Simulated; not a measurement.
Neutral tennessine, 117 electrons, occupied as [Rn] 5f14 6d10 7s1 7p5 7d1 (a chosen configuration; the ground configuration is not known). All-electron calculation, Dirac Kohn-Sham, B86b exchange with PBE correlation, spin-unpolarised, spherical densities, point nucleus; open shells are shared between the two j in proportion to 2j + 1. Program: a radial shooting solver on a logarithmic mesh with Libxc functionals.

Radial electron density D(r) = 4 pi r^2 rho(r):

| r (bohr) | D(r) (e/bohr) |
|---|---|
| 0.0007287 | 83.90 |
| 0.000869 | 97.37 |
| 0.001036 | 112.3 |
| 0.001236 | 128.5 |
| 0.001473 | 145.7 |
| 0.001757 | 163.4 |
| 0.002095 | 180.9 |
| 0.002498 | 197.3 |
| 0.002979 | 211.4 |
| 0.003552 | 222.0 |
| 0.004236 | 227.8 |
| 0.005051 | 228.0 |
| 0.006023 | 222.4 |
| 0.007182 | 212.0 |
| 0.008564 | 199.3 |
| 0.01021 | 188.1 |
| 0.01218 | 182.8 |
| 0.01452 | 186.8 |
| 0.01731 | 200.4 |
| 0.02065 | 219.3 |
| 0.02462 | 235.0 |
| 0.02936 | 238.7 |
| 0.03501 | 227.4 |
| 0.04174 | 209.1 |
| 0.04978 | 199.9 |
| 0.05936 | 211.0 |
| 0.07078 | 234.7 |
| 0.0844 | 245.8 |
| 0.1006 | 226.4 |
| 0.119 | 192.4 |
| 0.142 | 174.3 |
| 0.1693 | 185.7 |
| 0.2019 | 194.6 |
| 0.2407 | 167.5 |
| 0.287 | 118.3 |
| 0.3422 | 87.20 |
| 0.4081 | 83.80 |
| 0.4866 | 83.54 |
| 0.5803 | 70.16 |
| 0.692 | 51.02 |
| 0.8251 | 36.46 |
| 0.9839 | 27.23 |
| 1.173 | 20.11 |
| 1.399 | 13.91 |
| 1.668 | 9.067 |
| 1.989 | 5.796 |
| 2.372 | 3.715 |
| 2.829 | 2.323 |
| 3.373 | 1.346 |
| 4.022 | 0.7043 |
| 4.796 | 0.3497 |
| 5.719 | 0.1908 |
| 6.819 | 0.1292 |
| 8.132 | 0.09915 |
| 9.697 | 0.07131 |
| 11.56 | 0.04268 |
| 13.79 | 0.02057 |
| 16.44 | 0.007837 |
| 19.61 | 0.002272 |
| 23.38 | 0.0004774 |

D(r) has 5 maxima, at r = 0.00466, 0.0280, 0.0831, 0.195, 0.449 bohr, and minima at 0.0124, 0.0498, 0.143, 0.383 bohr, inside which lie 2.33, 10.42, 30.28, 63.88 electrons.

The calculation behind this took 0.26 s on one thread (processor not recorded).
